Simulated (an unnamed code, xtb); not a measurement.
# C4H2Cl2F2: which of two isomers lies lower

We compare I, `FC1(F)[C@H]2[C@@H]1C2(Cl)Cl`, a singlet, with II, `FC(F)(Cl)C#CCCl`, a singlet. Both are isolated molecules in the gas phase, relaxed with PBE-D3(BJ)/def2-SVP.

I (Å):

| atom | x (Å) | y (Å) | z (Å) |
| --- | --- | --- | --- |
| C | -0.9734 | 0.8189 | -0.1627 |
| C | 0.3149 | 1.0551 | 0.5264 |
| C | 0.1335 | -0.0849 | -0.5479 |
| C | 1.2299 | 0.9121 | -0.6338 |
| Cl | 1.3413 | 2.1246 | -1.9392 |
| Cl | 2.8397 | 0.2690 | -0.2233 |
| F | -1.9507 | 0.2640 | 0.5912 |
| F | -1.5393 | 1.7063 | -1.0088 |
| H | 0.5601 | 1.0125 | 1.5965 |
| H | 0.2114 | -1.1778 | -0.4677 |

II (Å):

```xyz
10

C    -3.0453    0.1661   -0.5924
C    -1.6370    0.4893   -0.3850
C    -0.4602    0.7682   -0.2055
C     0.9340    1.0985    0.0070
Cl   -3.1917   -1.3496   -1.5640
Cl    2.0559   -0.0985   -0.7634
F    -3.6875   -0.0177    0.5855
F    -3.6873    1.1597   -1.2513
H     1.1719    1.1206    1.0896
H     1.1719    2.0931   -0.4212
```

Task: Estimate E(II) − E(I) at the level CCSD(T)/def2-SVP + ΔMP2/def2-TZVPP.

Result: Calculated at CCSD(T)/def2-SVP + ΔMP2/def2-TZVPP: E(II) − E(I) = −0.466 eV, so structure II lies lower.

How the difference moves with the method:

| level | geometry | E(II) − E(I) (eV) | departure from the last row (eV) | job, with rough time for the two |
| --- | --- | --- | --- | --- |
| GFN2-xTB | GFN2-xTB | −0.184 | +0.282 | optimisation |
| HF/STO-3G | GFN2-xTB | −0.779 | −0.313 | single point, 1.2 s |
| r2SCAN-D4/def2-SVP | GFN2-xTB | −0.171 | +0.295 | single point, 7.2 s |
| PBE-D3(BJ)/def2-SVP | PBE-D3(BJ)/def2-SVP | −0.087 | +0.379 | optimisation, 29 s |
| HF/def2-SVP | PBE-D3(BJ)/def2-SVP | −0.641 | −0.175 | part of the CCSD(T) run |
| MP2/def2-SVP | PBE-D3(BJ)/def2-SVP | −0.319 | +0.147 | part of the CCSD(T) run |
| CCSD(T)/def2-SVP | PBE-D3(BJ)/def2-SVP | −0.408 | +0.059 | single point |
| CCSD(T)/def2-SVP + ΔMP2/def2-TZVPP | PBE-D3(BJ)/def2-SVP | −0.466 |  | single point, 90 s |

As drawn, II has 1 C≡C in place of 3 C–C. Structure I has 2 3-membered rings, II no ring.

The levels shown agree on the order. The largest departure from CCSD(T)/def2-SVP + ΔMP2/def2-TZVPP is that of PBE-D3(BJ)/def2-SVP, 0.379 eV. The last row adds to CCSD(T) the change of the MP2 difference between the two basis sets, here −0.059 eV.

With thermal terms from frequencies at re-optimised GFN2-xTB minima (ideal gas, soft modes damped towards free rotors, one conformer each, 298.15 K, 1 atm): the zero-point term adds −0.033 eV; ΔH is −0.460 and ΔG −0.579 eV.

The correlated steps freeze 16 core orbitals. Mirror images aren't counted in ΔG. Run with the unnamed code, xtb 6.7.1; the last row on 2 threads of Intel(R) Xeon(R) Processor @ 2.70GHz on a shared host.
